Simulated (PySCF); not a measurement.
# [C4H4F3NO2]+: g tensor and hyperfine couplings

Compound: C4H4F3NO2 (charge +1 and doublet state).
Cartesian coordinates in Å at the GFN2-xTB level; atoms count from 1:
```xyz
14
C4H4F3NO2 angstrom
O      3.452   -0.056    1.106
C      3.005   -0.013    0.013
N      1.588   -0.010   -0.215
C      0.725   -0.033    0.792
C     -0.656   -0.019    0.640
O     -1.185    0.029   -0.575
C     -2.575    0.039   -0.714
F     -2.836    0.090   -1.990
F     -3.088   -1.052   -0.182
F     -3.083    1.087   -0.097
H      3.563    0.030   -0.929
H      1.243    0.026   -1.174
H      1.154   -0.069    1.792
H     -1.307   -0.049    1.510
```

The hyperfine couplings belong to this conformer and change with its torsions.

As a line formula: `O=CN[CH+][CH]OC(F)(F)F` [radical] (charge +1).

Computed, not measured: UKS B3LYP, pcH-1 on C F H N O, non-relativistic, mean-field spin-orbit, GIAO in PySCF 2.14.0. The structure is a single GFN2-xTB conformer in the gas phase; no vibrational or solvent corrections. GFN2-xTB frequencies show an imaginary mode (103i cm⁻¹), so this geometry is no minimum at that level. A GFN2-xTB geometry isn't a minimum of the functional, and hyperfine couplings can be far from their values at a DFT geometry, by a factor of two or more for some ions and for spin on atoms past the first row. Stability of the SCF solution: not tested.

```
g1, g2, g3 : 2.00230, 2.00377, 2.00525
g_iso      : 2.00377
Form of g  : rhombic: the two nearest values differ by 50 % of g3 − g1
⟨S²⟩       : 0.7553 (exact 0.7500)
```

Isotropic coupling and dipolar principal values T1 to T3, in G; ρ(0) is the spin density at the nucleus (MHz turned into gauss with g_iso; 10 G = 1 mT):

```csv
atom,isotope,a_iso,T1,T2,T3,Mulliken spin population,ρ(0) (bohr⁻³)
O1,17O,-2.0,-10.3,5.0,5.2,0.09,0.0090
C2,13C,-4.2,-2.6,0.8,1.8,-0.04,-0.0105
N3,14N,4.4,-5.0,-4.9,9.9,0.27,0.0386
C4,13C,-3.7,-5.7,-4.2,9.9,0.15,-0.0093
C5,13C,10.7,-14.4,-13.8,28.1,0.44,0.0267
O6,17O,-6.4,-20.0,9.7,10.3,0.13,0.0298
C7,13C,-1.8,-0.4,-0.3,0.7,0.00,-0.0045
F8,19F,-0.8,-1.6,-0.4,1.9,0.00,-0.0006
F9,19F,-0.7,-3.6,-3.0,6.5,0.00,-0.0005
F10,19F,-0.7,-3.5,-2.9,6.4,0.00,-0.0005
H11,1H,-0.3,-0.9,-0.8,1.7,0.00,-0.0002
H12,1H,-7.6,-4.4,-2.1,6.5,-0.01,-0.0048
H13,1H,-4.7,-2.7,-1.6,4.3,-0.01,-0.0030
H14,1H,-12.5,-6.5,-1.3,7.8,-0.02,-0.0078
```

The largest Mulliken spin populations are on C5 (+0.44), N3 (+0.27), C4 (+0.15) and O6 (+0.13).

The SMILES `O=CN[CH+][CH]OC(F)(F)F` draws the unpaired electron on C5, whose computed spin population is only +0.44.

Axes: g2 points within 13° of the C5–H14 bond and g3 points within 15° of the C2–N3 bond.

Under fast tumbling the dipolar parts average out, and these isotropic splittings remain: 1 × 1H (H14, I = 1/2, 2 lines) with 1.25 mT, 1 × 1H (H12, I = 1/2, 2 lines) with 0.76 mT, 1 × 1H (H13, I = 1/2, 2 lines) with 0.47 mT, 1 × 14N (N3, I = 1, 3 lines) with 0.44 mT and 3 × 19F (F8/F9/F10, I = 1/2, 4 lines) with 0.07 mT.

Class means assume fast exchange of nuclei equivalent by connectivity; if that motion is slow, each nucleus keeps its own coupling.

The 13C coupling of C5 (30.0 MHz) shows only in satellite lines or after enrichment, since that isotope makes up about 1.07 % of natural carbon.

The 17O coupling of O6 (-18.1 MHz) shows only in satellite lines or after enrichment, since that isotope makes up about 0.038 % of natural oxygen.

The run took 1.7 min of wall time (grids of density and orbitals included) on Arm Neoverse V1, one thread, shared host, and the process peaked at 0.96 GiB of memory.
